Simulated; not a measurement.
Someone proposes this structure and relaxes it. H9Si4 (intended: SMILES [SiH3][SiH][SiH2][SiH3]), torsions set: Si1-Si2-Si3-Si4 = 0 deg, Si2-Si3-Si4-H11 = 180 deg.

```xyz
13

Si     2.0390     1.3167    -0.8256
Si     1.0096    -0.7114    -1.1447
Si    -0.9481    -1.4193    -0.1483
Si    -1.9074     0.1134     1.2969
H      3.4157     1.3315    -1.3279
H      2.1215     1.7821     0.5684
H      1.3098     2.3663    -1.5481
H      2.0332    -1.7871    -1.1566
H     -1.9081    -1.7648    -1.2163
H     -0.8030    -2.7062     0.5682
H     -3.1474    -0.3390     1.9259
H     -0.9899     0.4476     2.3915
H     -2.2248     1.3699     0.6163
```
Charge 0, spin multiplicity 2.

Method: PBE0/def2-TZVP, unrestricted.

After 34 energy evaluations the energy has fallen by 4.04 kcal/mol and the intended bonds are there. The end point (C1): minimum. The set torsions now read -70, 180°.

Final geometry:
```xyz
13

Si     1.9329     1.3073    -1.2625
Si     1.2749    -0.8391    -0.6473
Si    -0.9947    -1.2145    -0.3183
Si    -1.7738    -0.1337     1.6117
H      3.3597     1.2930    -1.6824
H      1.7810     2.2885    -0.1514
H      1.0964     1.7574    -2.4065
H      2.1081    -1.3982     0.4571
H     -1.7347    -0.7047    -1.5065
H     -1.2452    -2.6789    -0.2025
H     -3.2286    -0.3727     1.8188
H     -1.0331    -0.6356     2.7997
H     -1.5429     1.3308     1.4897
```

At the end point <S²> = 0.76. Bonds are judged by distance (1.2 times the sum of covalent radii, 1.32 for bridging hydrogen, 1.5 where pieces are held stiffly; atoms across a flat four-ring of two O, N, S or halogen bridges, and doubly bridged s-block atoms, are not joined).

The first relaxation and Hessian took around 18 core-minutes (rough).
